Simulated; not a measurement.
Input (RPA@PBE/def2-TZVPP):

Input:
```yaml
crystal:
  periodic: [false, false, false]
  atoms:
    - {symbol: Sb, position_ang: [0.00056999, -0.00031278, 0.03064668]}
    - {symbol: H, position_ang: [-1.03135561, -1.21343333, -0.51443031]}
    - {symbol: H, position_ang: [-0.55403034, 1.49938768, -0.49562120]}
    - {symbol: H, position_ang: [1.55631663, -0.27000276, -0.55292896]}
basis:
  gaussian:
    orbitals: def2-TZVPP
hamiltonian:
  xc: pbe
total_charge: 1
magnetization: {spin_polarized: true, initial_magnetization: 1}
correlation: {method: rpa, electrons: outside_noble_gas}
```

Output:

```
Functional definition: PBE
integrals: 0.05 GiB planned
680 factors; integrals over basis functions are off by at most 8.2e-4 eV
mean field: 0.23 GiB planned
mean field evaluation 1: about -6575.5247 eV, gradient 1.1e1 eV
mean field evaluation 2: about -6575.5157 eV, gradient 1.1e1 eV
mean field evaluation 4: about -6576.2725 eV, gradient 1.9e0 eV
mean field evaluation 8: about -6576.2847 eV, gradient 2.7e-2 eV
mean field evaluation 16: about -6576.2847 eV, gradient 8.9e-6 eV
mean field -6576.28465717 eV, -241.6740035853 hartree, gradient 8.9e-6 eV, S^2 0.751373; 0 other end points of the search recorded, 0 dependent functions left out
9 core orbitals not correlated
reference -6548.58699363 eV, -240.6561332241 hartree; 4, 3 occupied and 79, 80 virtual orbitals, 680 factors
Total energy: -6555.40598208 eV, -240.9067264277 hartree
```
